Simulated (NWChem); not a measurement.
# C₄H₃NO; SMILES N#CC1=CCO1

```xyz
9

N     -0.0474    -2.6557     0.0000
C      0.0078    -1.4979     0.0000
C      0.0975    -0.0777     0.0000
C      1.0615     0.8633     0.0000
C     -0.0666     1.8527     0.0000
O     -1.0032     0.7404     0.0000
H      2.1466     0.8913     0.0000
H     -0.1950     2.4664     0.9054
H     -0.1950     2.4664    -0.9054
```
Atoms are numbered in this order, from 1.

Computed with NWChem. Medium grid unless said otherwise, to which SCAN and Minnesota functionals are sensitive. Structure relaxed at the PBE0/def2-SVP level. Total energies of different functionals are on different scales.

| level | energy (Ha) | highest occupied level (eV) | orbital gap (eV) | dipole (D) |
|---|---|---|---|---|
| PBE/def2-TZVP | -283.8881 | -6.28 | 3.78 | 4.51 |
| B3LYP/def2-TZVP | -284.2191 | -7.28 | 5.44 | 4.62 |
| BLYP/def2-TZVP | -284.1459 | -6.14 | 3.77 | 4.53 |
| PW6B95/def2-TZVP | -284.5701 | -7.60 | 6.07 | 4.59 |
| CAM-B3LYP/def2-TZVP | -284.0830 | -8.83 | … | … |
| M06-2X/def2-TZVP | -284.1041 | -8.77 | 8.07 | 4.63 |

Q: Fill in the missing entries.

A: 
- CAM-B3LYP/def2-TZVP, orbital gap (eV): 8.31
- CAM-B3LYP/def2-TZVP, dipole (D): 4.67
